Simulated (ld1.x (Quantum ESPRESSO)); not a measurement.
**Plane-wave convergence, TM semilocal potential for gallium**

```json
{
  "Element": "gallium",
  "Generator": "ld1.x (Quantum ESPRESSO) 7.5",
  "Type": "norm-conserving Troullier–Martins (semilocal form)",
  "Functional": "LDA (PZ)",
  "Relativity": "scalar-relativistic",
  "Frozen core": "[Ar] 3d10",
  "Valence charge": "3",
  "Reference configuration": "4s1 4p0 (charge +2)",
  "Partial waves": "4p (bound, empty): rc 1.65 bohr; 4s (bound): rc 1.60 bohr",
  "Local potential": "the s channel",
  "Core correction": "none"
}
```

The pseudo-atom Hamiltonian at the reference potential is diagonalised in spherical Bessel functions j_l(qr) that vanish at 20 bohr, with q² up to the cutoff. All-electron valence levels (Ry): 4p -1.3258, 4s -1.9460.

Problem. How do the lowest levels (Ry) of each channel move with the cutoff, and are there ghosts?

Solution.

```csv
cutoff (Ry),p #1,p #2,s #1,Σ f·Δε (mRy)
8,-1.3147,-0.4917,-1.9022,43.8
10,-1.3160,-0.4919,-1.9256,20.5
12,-1.3175,-0.4922,-1.9357,10.3
15,-1.3183,-0.4923,-1.9384,7.6
18,-1.3183,-0.4923,-1.9387,7.4
21,-1.3186,-0.4924,-1.9395,6.5
25,-1.3203,-0.4929,-1.9411,4.9
30,-1.3226,-0.4936,-1.9437,2.4
35,-1.3245,-0.4942,-1.9452,0.8
40,-1.3251,-0.4944,-1.9456,0.4
45,-1.3254,-0.4945,-1.9457,0.4
400,-1.3258,-0.4946,-1.9460,0.0
```

Result: no extra level below or beside the all-electron valence levels (p, s tested); the semilocal form is local in each channel, so this says nothing of the separable form that plane-wave codes build from it; 10 mRy is reached at 15 Ry and 1 mRy at 35 Ry.

Time and hardware: the calculation behind this needed 1.4 s of wall time on one thread (processor not recorded).
